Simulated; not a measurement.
Species: La2+. Configuration: [Xe] 5d1. Calculated with a radial shooting solver on a logarithmic mesh with Libxc functionals: scalar-relativistic Kohn-Sham, LDA (Slater exchange, Perdew-Zunger correlation), spin-unpolarised, spherical densities, finite nucleus; Fermi nuclear charge, rms radius 4.855 fm.

Local quantities along the radius. ELF = 1/(1 + alpha^2) is the electron localisation function; alpha = (tau - tau_W)/tau_unif compares the Pauli kinetic energy density with that of the uniform gas. tau is taken from the large components.

| r (bohr) | ELF | alpha |
|---|---|---|
| 0.002534 | 0.999 | 0.02768 |
| 0.003406 | 0.999 | 0.03156 |
| 0.004617 | 0.999 | 0.03838 |
| 0.006257 | 0.997 | 0.05045 |
| 0.008412 | 0.995 | 0.07247 |
| 0.0114 | 0.986 | 0.1190 |
| 0.01545 | 0.951 | 0.2268 |
| 0.02077 | 0.810 | 0.4850 |
| 0.02815 | 0.478 | 1.045 |
| 0.03816 | 0.323 | 1.447 |
| 0.0513 | 0.501 | 0.9985 |
| 0.06952 | 0.729 | 0.6093 |
| 0.09422 | 0.677 | 0.6902 |
| 0.1267 | 0.373 | 1.298 |
| 0.1717 | 0.449 | 1.107 |
| 0.2327 | 0.742 | 0.5892 |
| 0.3128 | 0.614 | 0.7928 |
| 0.424 | 0.198 | 2.012 |
| 0.57 | 0.664 | 0.7109 |
| 0.7725 | 0.711 | 0.6378 |
| 1.047 | 0.300 | 1.526 |
| 1.408 | 0.485 | 1.031 |
| 1.908 | 0.771 | 0.5453 |
| 2.586 | 0.458 | 1.088 |
| 3.476 | 0.058 | 4.035 |
| 4.711 | 0.004 | 15.34 |
| 6.385 | 0.000 | 65.71 |
| 8.584 | 0.000 | 572.6 |

On this mesh the ELF has minima near r = 0.038, 0.15, 0.42, 1.2 bohr, which separate the shells, and maxima near 0.081 (0.74), 0.27 (0.75), 0.66 (0.77), 1.9 (0.77).

Self-consistent cycle (total energy in hartree, residual of the potential): 1: -8484.027059, 6e+00; 2: -8485.451077, 3e+00; 3: -8485.864963, 3e-01; 4: -8485.863654, 5e-02; 5: -8485.864553, 1e-02; 6: -8485.865612, 8e-04; 7: -8485.865615, 4e-04; 8: -8485.865614, 6e-05; 9: -8485.865613, 9e-06; 10: -8485.865613, 3e-06; 11: -8485.865613, 7e-07; 12: -8485.865613, 1e-08; 13: -8485.865613, 4e-09.

Run time: the calculation behind this took 0.16 s of wall time on one thread (processor not recorded).
